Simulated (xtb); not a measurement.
B₂O₂, charge -1, doublet, geometry from GFN2-xTB (a state made from the parent by changing its charge; the spin is typed, not shown lowest); GFN2-xTB with ALPB(water) (xtb).

Starting point, a job that works:

The xtb input:
```
$ xtb mol.xyz --gfn 2 --chrg -1 --uhf 1 --alpb water --json

# file mol.xyz
4

O     -0.00000000    -0.00000000    -2.02743038
B     -0.00000000    -0.00000000    -0.76353565
B      0.00000000     0.00000000     0.76353565
O      0.00000000     0.00000000     2.02743038
```

It converges to -10.90502 Eh.

Edit:
```diff
-B      0.00000000     0.00000000     0.76353565
+Bx     0.00000000    0.00000000    0.76353565
```

Predict the outcome of the edited job.

The element symbol of atom 3 was typed as Bx. The program stops before any SCF cycle: `-1- Error: Cannot map symbol to atomic number`.

Edit:
```diff
-$ xtb mol.xyz --gfn 2 --chrg -1 --uhf 1 --alpb water --json
+$ xtb mol.xyz --gfn 2 --chrg -1 --uhf 1 --alpb chc2l2 --json
```

What does the program do after this edit?

The solvent name is misspelt. The program stops before any SCF cycle: `-1- solv_model_loadInternalParam: solvent: 'chc2l2' is not parametrized`.

Edit:
```diff
-$ xtb mol.xyz --gfn 2 --chrg -1 --uhf 1 --alpb water --json
+$ xtb mol.xyz --gfn 2 --chrg -1 --uhf 1 --alpb water --charge=0 --json
```

Predict the outcome of the edited job.

An option is misspelt. The program ignores the option; the run is otherwise unchanged.

Edit:
```diff
 # file mol.xyz
-4
+5
+B     0.00000000    0.00000000    0.76353565
```

What does the program do after this edit?

The line of atom 3 was pasted twice. The program stops before any SCF cycle: `-1- Found *very* short distance of  0.000E+00 for B3-B4`.
